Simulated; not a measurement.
Species: Fr3+. Configuration: [Hg] 6p4. Calculated with a radial shooting solver on a logarithmic mesh with Libxc functionals: scalar-relativistic Kohn-Sham, r2SCAN, spin-unpolarised, spherical densities, finite nucleus; meta-GGA in the generalised Kohn-Sham scheme; Fermi nuclear charge, rms radius 5.6951 fm.

Unscreened Slater integrals over Kohn-Sham orbitals (eV). Empty in this configuration: 6d.

\begin{tabular}{lr}
integral & value \\ \hline
F0(6p,6p) & 11.829 \\
F2(6p,6p) & 6.5178 \\
F0(6p,6s) & 12.809 \\
G1(6p,6s) & 8.1386 \\
F0(6p,5d) & 14.368 \\
F2(6p,5d) & 4.8279 \\
G1(6p,5d) & 1.5941 \\
G3(6p,5d) & 1.4688 \\
F0(6p,5p) & 14.729 \\
F2(6p,5p) & 4.0121 \\
G0(6p,5p) & 0.70116 \\
G2(6p,5p) & 0.96322 \\
F0(6p,6d) & 9.6374 \\
F2(6p,6d) & 4.7178 \\
G1(6p,6d) & 5.0881 \\
G3(6p,6d) & 3.2419 \\
F0(6s,6s) & 14.230 \\
F0(6s,5d) & 16.759 \\
G2(6s,5d) & 3.0981 \\
F0(6s,5p) & 17.320 \\
G1(6s,5p) & 1.4594 \\
F0(6s,6d) & 10.057 \\
G2(6s,6d) & 2.5927 \\
F0(5d,5d) & 23.796 \\
F2(5d,5d) & 12.595 \\
F4(5d,5d) & 8.5225 \\
F0(5d,5p) & 25.901 \\
F2(5d,5p) & 13.433 \\
G1(5d,5p) & 16.631 \\
G3(5d,5p) & 10.446 \\
F0(5d,6d) & 10.757 \\
F2(5d,6d) & 2.5358 \\
F4(5d,6d) & 1.1247 \\
G0(5d,6d) & 0.52056 \\
G2(5d,6d) & 0.67729 \\
G4(5d,6d) & 0.57324 \\
F0(5p,5p) & 28.823 \\
F2(5p,5p) & 15.590 \\
F0(5p,6d) & 10.952 \\
F2(5p,6d) & 2.1197 \\
G1(5p,6d) & 0.88769 \\
G3(5p,6d) & 0.66638 \\
F0(6d,6d) & 8.4610 \\
F2(6d,6d) & 4.5733 \\
F4(6d,6d) & 3.0950 \\
\end{tabular}

Derived for the open shells (J is the average intra-shell exchange parameter used in DFT+U). 6p: J = F2/5 = 1.304 eV.

Timing: the calculation behind this took 0.2 s of wall time on one thread (processor not recorded).
